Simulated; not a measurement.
Gas-phase electronic energies from the program, PBE0-D4/def2-TZVP geometries. CBS: MP2 limit from def2 TZ/QZ plus the TZ coupled-cluster correction, frozen cores. This one scheme is used for every species. DFT in def2-TZVPP. def2 core potentials past Kr. For Sb outer-core shells are correlated without core-valence functions, which leaves a few kJ/mol of doubt a bond.

Reaction (hydrogenolysis of the Si–Si bond): `[SiH3][SiH]1[CH2][SbH]1` + H₂ → `[CH2]1[SiH2][SbH]1` + SiH₄

| level | ΔE (kcal/mol) | difference from CCSD(T)/CBS |
| --- | --- | --- |
| PBE-D4 | 2.2 | 3.0 |
| BLYP-D4 | -0.2 | 0.6 |
| r2SCAN-D4 | 0.2 | 1.0 |
| PBE-QIDH | -1.1 | -0.3 |
| PBE | 0.3 | 1.1 |
| revPBE | -0.3 | 0.5 |
| BLYP | -3.8 | -3.0 |
| BHLYP | -5.9 | -5.1 |
| LC-ωPBE | -2.4 | -1.6 |
| MP2/def2-SVP | -3.4 | -2.6 |
| MP2/def2-TZVPP | -0.7 | 0.1 |
| SCS-MP2/def2-TZVPP | -2.9 | -2.1 |
| CCSD/def2-TZVPP | -3.2 | -2.4 |
| CCSD(T)/def2-TZVPP | -1.7 | -0.9 |
| SCS-MP2/def2-QZVPP | -2.4 | -1.6 |
| MP2/CBS(def2) | 0.2 | 1.0 |
| CCSD(T)/CBS | -0.8 | 0 |

Largest T1 diagnostic among the species: 0.014.

From BLYP to BHLYP (50 % exact exchange), in def2-TZVPP and without D4, ΔE moves by −2.1 kcal/mol. At CCSD(T), def2-SVP lies −3.7 kcal/mol from the extrapolated value and def2-TZVPP −0.9 kcal/mol.

CCSD(T)/CBS has its own doubt, a few kJ/mol and more with outer-core shells, so smaller differences from it don't rank the levels.

Wall times of runs on species here (2 to 11 atoms): BLYP-D4/def2-TZVPP single point (4 runs), 0.1 to 2.5 s each; CCSD(T)/def2-SVP single point (4 runs), 0.1 to 4.6 s each; PBE0-D4/def2-TZVP relaxation (4 runs), 0.15 to 25 s each; PBE0-D4/def2-TZVP vibrational analysis (4 runs), 0.15 s to 2.5 min each. They ran on 2 to 4 threads of Intel Xeon 6975P-C (where recorded). Some hosts were shared, so the times are rough. The program was a development build.
